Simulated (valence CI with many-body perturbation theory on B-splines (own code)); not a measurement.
# Hyperfine factors and g values of Lv LXXXVI

Computed by valence CI with perturbative core correlation (CI+MBPT): three valence electrons over a frozen Dirac-Fock core [Ar] 3d10, a basis of 11 s, 11 p, 10 d, 8 f, 5 g, 2 h functions for each j, with the one-electron correlation potential Σ1 (screened to all orders), the two-electron term Σ2, the three-electron term Σ3, Breit, model QED; selected single and double excitations, second order for the rest, scaled by the run's own slope (own B-spline code, finite nucleus).

No measured spectrum was set against this ion. As an estimate, large intervals hold to a few tenths of a per cent, small ones and those within an open d or f shell to about a per cent. The list stops below the first excitations out of the core. The start configuration was taken from a lighter ion of the sequence.

A/g_I is the dipole constant over the nuclear g factor μ/I (μ in nuclear magnetons, uniformly magnetised nucleus), B/Q the quadrupole constant per barn. Both hold the static response of the core; the bare values leave it out. Large factors of s and p1/2 electrons are usually good to 5 to 10 %; those of open d and f shells near neutrality can be off by tens of per cent, and small factors of p3/2, d and f electrons come from cancelling terms and can be off by a factor of two or in sign, in half-filled shells by more. B is blank for J = 1/2, where it vanishes, and for nearly pure S terms. Energies count from the lowest level.

Levels are named by their leading jj configuration (3d3/2^4 stands for four electrons in 3d with j = 3/2), which in mixed levels can hold well under half, so a name can repeat and another be missing. Letters in brackets count levels of one name in rising energy.

| Level | E (Ry) | g | A/g_I (MHz) | A/g_I bare | B/Q (MHz/b) | B/Q bare |
| --- | --- | --- | --- | --- | --- | --- |
| (4s^2 4p1/2) J=1/2 | 0.00 | 0.641 | 1.34e+07 | 1.31e+07 |  |  |
| (4s 4p1/2^2) J=1/2 | 16.15 | 2.009 | 2.86e+07 | 2.80e+07 |  |  |
| (4s^2 4p3/2) J=3/2 | 87.86 | 1.318 | 350000 | 336000 | 874000 | 856000 |
| (4s 4p1/2 4p3/2) J=3/2 [a] | 101.92 | 1.602 | 4760000 | 4630000 | 725000 | 709000 |
| (4s 4p1/2 4p3/2) J=5/2 | 103.18 | 1.318 | 8620000 | 8410000 | 802000 | 785000 |
| (4s 4p1/2 4p3/2) J=3/2 [b] | 104.66 | 1.021 | 1530000 | 1490000 | 380000 | 372000 |
| (4s 4p1/2 4p3/2) J=1/2 | 104.89 | 1.308 | -1.34e+07 | -1.31e+07 |  |  |
| (4s^2 4d3/2) J=3/2 | 111.75 | 0.792 | 152000 | 153000 | 175000 | 173000 |
| (4p1/2^2 4p3/2) J=3/2 | 120.77 | 1.304 | 478000 | 456000 | 827000 | 810000 |
| (4s 4p1/2 4d3/2) J=3/2 [a] | 124.60 | 0.514 | -1720000 | -1670000 | 159000 | 157000 |
| (4s 4p1/2 4d3/2) J=5/2 | 125.86 | 1.002 | 8520000 | 8310000 | 133000 | 132000 |
| (4s^2 4d5/2) J=5/2 | 126.61 | 1.186 | 95400 | 95400 | 153000 | 149000 |
| (4s 4p1/2 4d3/2) J=1/2 | 127.65 | 0.425 | -1.37e+07 | -1.34e+07 |  |  |
| (4s 4p1/2 4d3/2) J=3/2 [b] | 128.03 | 1.220 | 7450000 | 7270000 | 107000 | 105000 |
| (4s 4p1/2 4d5/2) J=5/2 [a] | 140.80 | 1.346 | 2180000 | 2130000 | 144000 | 140000 |
| (4s 4p1/2 4d5/2) J=7/2 | 141.85 | 1.223 | 6020000 | 5880000 | 87900 | 85000 |
| (4s 4p1/2 4d5/2) J=5/2 [b] | 142.62 | 1.034 | 385000 | 380000 | 142000 | 138000 |
| (4s 4p1/2 4d5/2) J=3/2 | 142.81 | 1.122 | -8230000 | -8020000 | 77800 | 75700 |
| (4p1/2^2 4d3/2) J=3/2 | 143.05 | 0.780 | 182000 | 177000 | 169000 | 167000 |
| (4s^2 4f5/2) J=5/2 | 150.21 | 0.843 | 28300 | 34800 | 52400 | 46500 |
| (4s^2 4f7/2) J=7/2 | 155.17 | 1.130 | 71000 | 71900 | 57500 | 46900 |
| (4p1/2^2 4d5/2) J=5/2 | 159.10 | 1.182 | -19400 | -12900 | 129000 | 125000 |
| (4s 4p1/2 4f5/2) J=5/2 [a] | 164.16 | 0.691 | -1420000 | -1380000 | 49200 | 43400 |
| (4s 4p1/2 4f5/2) J=7/2 | 165.27 | 0.983 | 6000000 | 5860000 | 1740 | -3090 |
| (4s 4p1/2 4f5/2) J=5/2 [b] | 165.94 | 1.057 | 3800000 | 3720000 | 72300 | 67300 |
| (4s 4p1/2 4f5/2) J=3/2 | 165.99 | 0.650 | -8360000 | -8150000 | 9400 | 6490 |
| (4s 4p1/2 4f7/2) J=7/2 [a] | 169.41 | 1.219 | 1130000 | 1110000 | 45600 | 35400 |
| (4s 4p1/2 4f7/2) J=9/2 | 170.52 | 1.172 | 4700000 | 4590000 | -12800 | -21900 |
| (4s 4p1/2 4f7/2) J=7/2 [b] | 170.86 | 1.046 | 295000 | 292000 | 87500 | 77800 |
| (4s 4p1/2 4f7/2) J=5/2 | 171.08 | 1.067 | -5820000 | -5680000 | 15700 | 8250 |
| (4p1/2^2 4f5/2) J=5/2 | 182.40 | 0.841 | 46400 | 48400 | 24000 | 18600 |
| (4p1/2^2 4f7/2) J=7/2 | 187.68 | 1.129 | 16800 | 23200 | 19700 | 9780 |
| (4s 4p3/2^2) J=5/2 | 190.43 | 1.445 | 6030000 | 5880000 | 79900 | 78300 |
| (4s 4p3/2^2) J=1/2 | 192.69 | 1.962 | 2.87e+07 | 2.80e+07 |  |  |
| (4s 4p3/2^2) J=3/2 | 193.05 | 1.186 | -5300000 | -5180000 | -62400 | -61200 |
| (4p1/2 4p3/2^2) J=3/2 | 207.89 | 1.447 | -2140000 | -2100000 | 17800 | 17400 |
| (4p1/2 4p3/2^2) J=5/2 | 208.09 | 1.179 | 3120000 | 3040000 | 14300 | 14100 |
| (4p1/2 4p3/2^2) J=1/2 | 209.22 | 0.649 | 1.35e+07 | 1.32e+07 |  |  |
| (4s 4p3/2 4d3/2) J=3/2 [a] | 213.69 | 1.255 | 2570000 | 2500000 | 8170 | 7140 |
| (4s 4p3/2 4d3/2) J=1/2 [a] | 213.74 | 2.175 | 1.29e+07 | 1.26e+07 |  |  |

Cost: the calculation behind this took 1.9 min on one thread of Arm Neoverse N1. The host was shared with other jobs.
